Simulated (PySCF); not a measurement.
Compound: C6H13FOSi2.
Numbering: `[CH2:1]=[CH:2][Si@@H:3]1[C@@H:4]([CH2:5][F:6])[CH2:7][Si@H:8]1[O:9][CH3:10]`

Cartesian coordinates in Å at the GFN2-xTB level; atoms count from 1:
```
atom  x, y, z in Å
C1    -3.082    1.863    0.869
C2    -2.113    1.014    1.172
Si3   -0.824    0.384   -0.043
C4    -0.495   -1.518    0.174
C5    -1.118   -2.449   -0.845
F6    -2.494   -2.360   -0.809
C7     1.048   -1.558    0.138
Si8    1.437    0.280    0.501
O9     2.571    0.734   -0.573
C10    3.164    1.985   -0.723
H11   -3.810    2.202    1.590
H12   -3.194    2.257   -0.127
H13   -2.050    0.647    2.190
H14   -1.266    0.712   -1.411
H15   -0.836   -1.838    1.163
H16   -0.873   -3.502   -0.655
H17   -0.819   -2.183   -1.864
H18    1.453   -2.292    0.832
H19    1.390   -1.844   -0.857
H20    1.924    0.546    1.866
H21    3.952    1.899   -1.471
H22    2.430    2.724   -1.055
H23    3.598    2.325    0.220
```

Probes without a nucleus sit at each ring's centroid and 1 Å off its mean plane on both sides; NICS is minus the shielding there, NICSzz its component along the normal. Level: GIAO PBE0/pcSseg-1 (PySCF, non-relativistic, gas phase) on the GFN2-xTB geometry, one conformer.

Ring bond lengths (Å), with Mayer bond orders in brackets: Si3–C4 1.943 (0.81), C4–C7 1.544 (0.97), C7–Si8 1.913 (0.90), Si8–Si3 2.328 (0.89).

**Question.** What do the NICS probes read (ppm)?

**Answer.** 
```
         ring                                                type  NICS(0)  NICS(1), two faces  NICS(1)zz, two faces  rms pucker (Å)  centre to ring atoms, mean (Å)
Si3–C4–C7–Si8  4-membered ring with 2 Si; formal bonds all single      0.2         -1.9 / -1.1             2.2 / 5.3            0.12                            1.35
```

**Question.** What can be read from them?

**Answer.** 
- Si3–C4–C7–Si8: mean NICS(1)zz 3.8 ppm, deshielded. Si3, C4, C7, Si8 have four or more neighbours, and the NICS criterion for π rings isn't applied. The two faces differ by 3.1 ppm, so no symmetry operation interchanges them.

**Question.** What are the shieldings of the ring atoms and their hydrogens in the same run (means over atoms taken as equivalent)?

**Answer.** 
| atoms | environment | σ isotropic (ppm) |
| --- | --- | --- |
| Si3 | SiH silicon | 357.2 |
| C4 | sp3 carbon bound to silicon | 161.0 |
| C7 | sp3 carbon bound to silicon | 168.3 |
| Si8 | oxygen-bound silicon | 344.1 |
| H14 | Si–H hydrogen | 26.73 |
| H15 | methine hydrogen | 29.86 |
| H18 | methylene hydrogen | 29.99 |
| H19 | methylene hydrogen | 30.82 |
| H20 | Si–H hydrogen | 25.98 |

Hardware: Arm Neoverse N1, one thread, no GPU, shared host. Cost: 2.5 min (grids of density and orbitals included), 1.2 GiB resident at most. This is the whole shielding run at PBE0/pcSseg-1, SCF included.
